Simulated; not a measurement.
Values are calculated unless marked as measured or tabulated.
Task: Pu, 94 electrons, occupied as [Xe] 4f14 5d10 5f6.25 6s1.75 6p6 7s2 (fractional occupations, a model configuration). Level of theory: Dirac Kohn-Sham, PBE, spin-unpolarised, spherical densities, point nucleus; open shells fill j = l - 1/2 first (a radial shooting solver on a logarithmic mesh with Libxc functionals). Some entries of the table are withheld. Estimate them.

| orbital | occ. | eigenvalue (eV) | <r> (bohr) | r(max) (bohr) |
|---|---|---|---|---|
| 1s1/2 | 2 | -122102.3 | 0.01320 | 0.007793 |
| 2s1/2 | 2 | -22987.28 | 0.05462 | 0.04692 |
| 2p1/2 | 2 | -22173.07 | 0.04412 | 0.03330 |
| 2p3/2 | 4 | -17907.96 | 0.05464 | 0.04251 |
| 3s1/2 | 2 | -5840.297 | 0.1424 | 0.1326 |
| 3p1/2 | 2 | -5471.759 | 0.1336 | 0.1226 |
| 3p3/2 | 4 | -4483.331 | 0.1525 | 0.1409 |
| 3d3/2 | 4 | -3907.891 | 0.1313 | 0.1082 |
| 3d5/2 | 6 | -3709.955 | 0.1369 | 0.1130 |
| 4s1/2 | 2 | -1504.750 | 0.3089 | 0.2949 |
| 4p1/2 | 2 | -1337.928 | 0.3069 | 0.2907 |
| 4p3/2 | 4 | -1077.438 | 0.3440 | 0.3258 |
| 4d3/2 | 4 | -814.2838 | 0.3398 | 0.3132 |
| 4d5/2 | 6 | -766.7495 | 0.3508 | 0.3232 |
| 4f5/2 | 6 | -420.5487 | (1) | 0.2735 |
| 4f7/2 | 8 | -407.9316 | (2) | 0.2779 |
| 5s1/2 | 2 | -334.8745 | 0.6399 | 0.6094 |
| 5p1/2 | 2 | -269.1912 | 0.6643 | 0.6259 |
| 5p3/2 | 4 | -206.0394 | 0.7440 | 0.6982 |
| 5d3/2 | 4 | -110.3951 | (3) | 0.7507 |
| 5d5/2 | 6 | -101.0297 | (4) | 0.7742 |
| 6s1/2 | 1.75 | -48.5042 | 1.422 | 1.297 |
| 6p1/2 | 2 | -29.7025 | 1.598 | 1.417 |
| 6p3/2 | 4 | -19.9048 | 1.861 | 1.623 |
| 7s1/2 | 2 | -3.8530 | 4.134 | 3.497 |
| 5f5/2 | 6 | -2.1033 | 1.433 | 0.9866 |
| 6d3/2 | 0 | (5) | 3.506 | 2.392 |
| 7p1/2 | 0 | -1.3540 | 5.648 | 4.572 |
| 6d5/2 | 0 | (6) | 3.861 | 2.575 |
| 5f7/2 | 0.25 | -1.1165 | 1.519 | 1.008 |
| 7p3/2 | 0 | -0.8483 | 6.719 | 5.417 |

Result: 
(1) 4f5/2 <r> (bohr): 0.3380
(2) 4f7/2 <r> (bohr): 0.3433
(3) 5d3/2 <r> (bohr): 0.8290
(4) 5d5/2 <r> (bohr): 0.8573
(5) 6d3/2 eigenvalue (eV): -1.5685
(6) 6d5/2 eigenvalue (eV): -1.1709

Run time: the calculation behind this needed 0.29 s of wall time on one thread (processor not recorded).
